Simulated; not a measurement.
`C=[N][SnH2][CH3]` + BH₃ → `[BH2][SnH2][CH3]` + `C=N`  (formal exchange of groups at the Sn–N bond)

Isolated molecules relaxed with PBE0-D4/def2-TZVP; ΔE leaves out vibrations. CCSD(T)/CBS adds triple-zeta CCSD(T) − MP2 to the extrapolated MP2 energy (def2 sets, frozen cores). This one scheme is used for every species. Functionals use def2-TZVPP. B3LYP here is the variant with VWN-RPA as its local correlation; programs differ in this. def2 core potentials past Kr. For Sn outer-core shells are correlated without core-valence functions, which leaves a few kJ/mol of doubt a bond. Each species was taken in one conformer, which may not be the lowest.

(1) Is it downhill or uphill in electronic energy at CCSD(T)/CBS, and by how much? (Estimate.)

(2) What do these levels give: PBE-D4, r2SCAN-D4, PBE0-D4, ωB97X-V, B3LYP, MP2/def2-TZVPP, CCSD(T)/def2-TZVPP, HF/def2-QZVPP, MP2/def2-QZVPP, SCS-MP2/def2-QZVPP, MP2/CBS(def2), CCSD/CBS(def2)? (Best estimate.)

Largest T1 diagnostic among the species: 0.013.

Answers

(1) The calculation gave: Uphill: ΔE = +1.4 kcal/mol.

(2) The calculation gave: PBE-D4 -0.3, r2SCAN-D4 1.0, PBE0-D4 -0.6, ωB97X-V 1.3, B3LYP 1.0, MP2/def2-TZVPP 2.8, CCSD(T)/def2-TZVPP 0.9, HF/def2-QZVPP 2.6, MP2/def2-QZVPP 3.1, SCS-MP2/def2-QZVPP 3.3, MP2/CBS(def2) 3.2, CCSD/CBS(def2) 0.9 kcal/mol.

The D4 term adds +1.0 kcal/mol with B3LYP and +0.5 kcal/mol with PBE0; it sums over pairs of atoms, weighted by their polarisabilities, and B3LYP, whose exchange is more repulsive, gets the larger term.

Wall-clock times of runs on species here (4 to 11 atoms): PBE0-D4/def2-TZVPP single point (4 runs), 0.45 to 3.2 s each on 2 to 4 threads; wB97X-V/def2-TZVPP single point (4 runs), 1.3 to 10 s each on 2 to 4 threads; CCSD(T)/def2-QZVPP single point (2 runs), 4.6 to 21 s each on 2 threads; CCSD(T)/def2-TZVPP single point (4 runs), 0.85 s to 2.7 min each on 2 to 4 threads. They ran on Arm Neoverse V1 or Arm Neoverse V2 (where recorded). Some hosts were shared, and the program was a development build.
